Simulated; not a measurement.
Reading a saddle point

A first-order saddle point of GeH₆S, singlet, PBE0-D4/def2-TZVP, with one imaginary mode of 1423i cm⁻¹:

```xyz
8
angstrom
Ge -0.7102 -0.4498 -0.1430
H 1.0127 -0.7126 -0.7156
H -1.0423 -0.9947 -1.5582
H -1.7364 0.6793 0.0855
H -0.7215 -1.5464 0.9192
H 1.2666 -0.0687 -0.0214
S 0.9888 1.0750 1.1947
H 0.9423 2.0180 0.2390
```

Basis: def2-TZVPP and def2-QZVPP; cores frozen in the correlated methods. Filled d shells of the heavier atoms are correlated. The def2 sets are not built for correlating such inner shells, so the correlated values are less sure here. Extrapolation: Hartree–Fock as exp(−7.88 √X), correlation as X^−2.97.

Task: Which contacts change along the imaginary mode, and what lies on either side? (Judge from chemistry; the calculation decides.)

Result: Computed: The step is GeH₄ + H₂S → GeH₄S ([SH][GeH3]) + H₂, with the molecules in contact on both sides. Shortening one way: Ge1–S7, H2–H6; lengthening the same way: Ge1–H2, H6–S7.
```csv
pair,one side (Å),saddle (Å),other side (Å)
Ge1–S7,3.87,2.65,2.23
H2–H6,3.24,0.98,0.75
Ge1–H2,1.53,1.83,3.95
H6–S7,1.34,1.69,3.15
```

Task: Which side is lower, and how far does the saddle lie above each? (Judge from chemistry; the value comes from the calculation.)

Result: Computed: The side with Ge1–S7, H2–H6 short is lower by 4.80 kcal/mol; the saddle lies 62.05 kcal/mol above it and 57.26 kcal/mol above the other (CCSD(T) at an estimated basis limit (MP2 extrapolated from triple and quadruple zeta, plus CCSD(T) − MP2 in triple zeta); electronic energies).

The T1 diagnostic stays at or below 0.015.

Labels in which every atom is bracketed show which atoms are joined, not bond orders.

For scale, one of the runs: CCSD(T)/def2-TZVPP, 174 basis functions, launched by `dft run in.yaml --threads 2 --pin off --events-out ev --progress --plain --max-ram 4352MiB`. Hardware: 2 CPU threads, shared host. Wall time 38 s; peak host memory 1.4 GiB.
